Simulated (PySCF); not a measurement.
Al(Cl)3(NH3) cation (AlCl3H3N), SMILES N.[Cl][Al]([Cl])[Cl] (of its parts, which are bonded in the computed structure), charge +1, multiplicity 2.

Coordinates come from a r2SCAN-D4/def2-SVP optimisation. The spin state was assumed, not searched. The isomer is the one that the SMILES or the coordinates give; other isomers of the formula were not compared.

Method: ωB97X/def2-TZVP (PySCF).

Isolated molecule, no solvent.

Computed frontier levels, dipole moment and polarisability:
The α spin, highest occupied and lowest empty level comes out as -17.03 and -2.87 eV, the β spin, highest occupied and lowest empty level comes out as -15.88 and -10.97 eV and the dipole moment about the centre of nuclear charge is 6.44 D. The mean static polarisability comes out as 211.4 bohr³ (31.33 Å³). The polarisability, principal values is 55.0, 289.6, 289.7 bohr³ and the ⟨S²⟩ comes out as 0.760 (pure state 0.75).
